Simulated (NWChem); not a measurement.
Species: InH₄O₃Cl; SMILES of its parts O.[OH][In]([Cl])[OH]

```xyz
9

In     0.1852     0.0517     0.0000
Cl    -0.2757    -2.2668     0.0000
O      0.5974     1.1349     1.6758
H      0.6326     0.5685     2.4701
O      0.5974     1.1349    -1.6758
H      0.6326     0.5685    -2.4701
O     -1.6055     1.5842     0.0000
H     -1.1833     2.0177    -0.7823
H     -1.1833     2.0177     0.7823
```
Atoms are numbered in this order, from 1.

All runs: NWChem. Structure relaxed at the PBE-D3(BJ)/def2-SVP (def2 core potentials past Kr) level. Not confirmed as a minimum by frequencies.

For level PBE0/3-21G, non-relativistic:

```yaml
highest occupied level (eV): -7.77
orbital gap (eV): 6.07
dipole (D): 1.78
```

### Question
What are these values for level PBE0/STO-3G, non-relativistic?

### Answer
| Quantity | Result |
|---|---|
| highest occupied level (eV) | -3.69 |
| orbital gap (eV) | 6.69 |
| dipole (D) | 3.33 |
